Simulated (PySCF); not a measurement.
Highest occupied level (eV) of eight compounds of closed-shell metals: PBE beside ωB97X, computed with PySCF for isolated molecules in the bases named; differences from unrounded values. The eight are the first of their class met in an unordered collection, after screening for sound electronic states; none was chosen by its value. Each molecule has one DFT geometry for both levels.

| molecule | basis | ωB97X | PBE | difference |
|---|---|---|---|---|
| C2H4AlClO, SMILES C=[CH][Al]([OH])[Cl] | def2-TZVP | -10.56 | -7.07 | 3.49 |
| Ga(Cl)2(OH)(OH2) (Cl2GaH3O2), SMILES O.[Cl][Ga]([Cl])[OH] (of its parts, which are bonded in the computed structure), neutral, multiplicity 1 | def2-TZVP | -11.22 | -7.18 | 4.04 |
| Be(OH)(NMe2) (C₂H₇BeNO), SMILES C[N](C)[Be][OH] | def2-TZVP | -8.46 | -4.81 | 3.64 |
| Ga(F)2(OH)(OH2) (F₂GaH₃O₂), SMILES O.[F][Ga]([F])[OH] (of its parts, which are bonded in the computed structure), neutral, multiplicity 1 | def2-TZVP | -11.67 | -7.31 | 4.36 |
| Ga(Me)2(NH2) (C2H8GaN), SMILES [CH3][Ga]([CH3])[NH2] | def2-TZVP | -9.48 | -5.63 | 3.84 |
| Mg(SeH)(GeH3) (GeH₄MgSe), SMILES [GeH3][Mg][SeH] | def2-TZVPD | -9.06 | -5.74 | 3.32 |
| Al(H)(Me)2(OH2) (C2H9AlO), SMILES O.[CH3][AlH][CH3] (of its parts, which are bonded in the computed structure), neutral, multiplicity 1 | def2-TZVP | -9.47 | -5.78 | 3.70 |
| Al(Cl)(Et)(NH2) (C₂H₇AlClN), SMILES [Cl][Al]([CH2]C)[NH2] | def2-TZVP | -10.05 | -6.15 | 3.90 |

PBE lies below ωB97X in 0 and above it in 8 of the eight; the mean signed difference is 3.79 and the largest 4.36 eV.
